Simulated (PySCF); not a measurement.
I3Sn (SMILES [I][Sn]([I])[I]), doublet, geometry from GFN2-xTB (such geometries of metal compounds can be far from the true shape) (the spin is typed, not shown lowest) (core potentials on I, Sn).

PySCF was given this input:
```python
from pyscf import gto, scf, dft

mol = gto.M(
    atom='''
Sn    0.19653030    0.57148953    0.38176177
I     2.43186578   -0.56487896   -0.82720222
I    -0.99716560   -1.30886706    2.05179207
I    -1.62010612    1.33460495   -1.58474247
''',
    basis='def2-svp',
    ecp={'I': 'def2-svp', 'Sn': 'def2-svp'},
    spin=1,
    verbose=4,
)

mf = dft.UKS(mol)
mf.xc = 'r2scan'
mf.kernel()
```

**Question.** What does this run give for the Mulliken (on the basis functions themselves) charges in atom order, dipole moment, nuclear repulsion energy, number of basis functions?

**Answer.** 
The Mulliken (on the basis functions themselves) charges in atom order comes out as Sn1 0.51, I2 -0.17, I3 -0.17, I4 -0.17 and the dipole moment is 1.36 D. The nuclear repulsion energy is 532.2564 Eh and the number of basis functions is 104.

These values belong to the state on which the SCF converged, which isn't shown to be the lowest.
